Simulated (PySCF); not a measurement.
Cu(IH)Me, C₄H₇CuN₂ (singlet state).
Bonds: Cu1–C2, Cu1–C11, C2–N3, C2–N6, N3–C4, C4–C5, C5–N6. Hydrogens: H7 on N3; H8 on C4; H9 on C5; H10 on N6; H12, H13, H14 on C11.

Computed by this run: PySCF 2.14.0, PBE0-D3(BJ)/def2-SVP geometry optimisation, gas phase; density fitting, grid level 1; the optimiser is geomeTRIC in internal coordinates, started from a GFN2-xTB structure with every atom displaced at random (about 0.03 Å).

At the end of the run (lengths in Å): C5–H9 1.086, Cu1–C11 1.926, C11–H12 1.106, C4–C5 1.359, C11–H13 1.106, N6–H10 1.011, N3–C4 1.378, Cu1–C2–N3 129.0°, C2–Cu1–C11 179.6°, N3–C2–N6 102.4°, C2–N3–C4 113.0°, Cu1–C2–N3–C4 -179°, Cu1–C2–N6–C5 179°, C2–N3–C4–C5 0°, H8–C4–C5–N6 180°, H7–N3–C4–C5 180°.

**Question.** These geometries were met on the way; a selection of coordinates is given. Order them by energy above the end point, lowest first.
A. C5–H9 1.093, Cu1–C11 1.924, C11–H12 1.110, C4–C5 1.362, C11–H13 1.109, N6–H10 1.014, N3–C4 1.380, Cu1–C2–N3 129.0°, C2–Cu1–C11 177.3°, N3–C2–N6 103.1°, C2–N3–C4 113.7°, Cu1–C2–N3–C4 178°, Cu1–C2–N6–C5 180°, C2–N3–C4–C5 2°, H8–C4–C5–N6 -177°, H7–N3–C4–C5 176°
B. C5–H9 1.091, Cu1–C11 1.945, C11–H12 1.104, C4–C5 1.354, C11–H13 1.104, N6–H10 1.009, N3–C4 1.398, Cu1–C2–N3 135.4°, C2–Cu1–C11 175.2°, N3–C2–N6 96.8°, C2–N3–C4 117.9°, Cu1–C2–N3–C4 175°, Cu1–C2–N6–C5 -177°, C2–N3–C4–C5 4°, H8–C4–C5–N6 -172°, H7–N3–C4–C5 174°
C. C5–H9 1.162, Cu1–C11 1.979, C11–H12 1.060, C4–C5 1.315, C11–H13 1.065, N6–H10 0.976, N3–C4 1.402, Cu1–C2–N3 126.0°, C2–Cu1–C11 173.7°, N3–C2–N6 105.1°, C2–N3–C4 109.4°, Cu1–C2–N3–C4 171°, Cu1–C2–N6–C5 -176°, C2–N3–C4–C5 11°, H8–C4–C5–N6 -173°, H7–N3–C4–C5 176°
D. C5–H9 1.090, Cu1–C11 1.926, C11–H12 1.105, C4–C5 1.358, C11–H13 1.105, N6–H10 1.011, N3–C4 1.380, Cu1–C2–N3 129.8°, C2–Cu1–C11 177.9°, N3–C2–N6 102.2°, C2–N3–C4 112.9°, Cu1–C2–N3–C4 179°, Cu1–C2–N6–C5 180°, C2–N3–C4–C5 2°, H8–C4–C5–N6 -178°, H7–N3–C4–C5 177°

**Answer.** D (0.009 eV), A (0.032 eV), B (0.238 eV), C (0.548 eV).

| step | E above end (eV) | rms distance from the end, all atoms (Å) | largest force (eV/Å) | rms shift of all bonds from the end (Å) |
| --- | --- | --- | --- | --- |
| 6 | 0.009 | 0.027 | 0.307 | 0.001 |
| 3 | 0.032 | 0.026 | 0.956 | 0.003 |
| 1 | 0.238 | 0.091 | 2.714 | 0.009 |
| 0 | 0.548 | 0.068 | 5.057 | 0.036 |

Rows stand in the order of the answer.

The PBE0-D3(BJ)/def2-SVP geometry optimisation behind this (14 atoms in its input) took 2.6 min (wall time) on one thread of Arm Neoverse V1, with a peak memory of 0.6 GiB. The host was shared, so the time is rough.
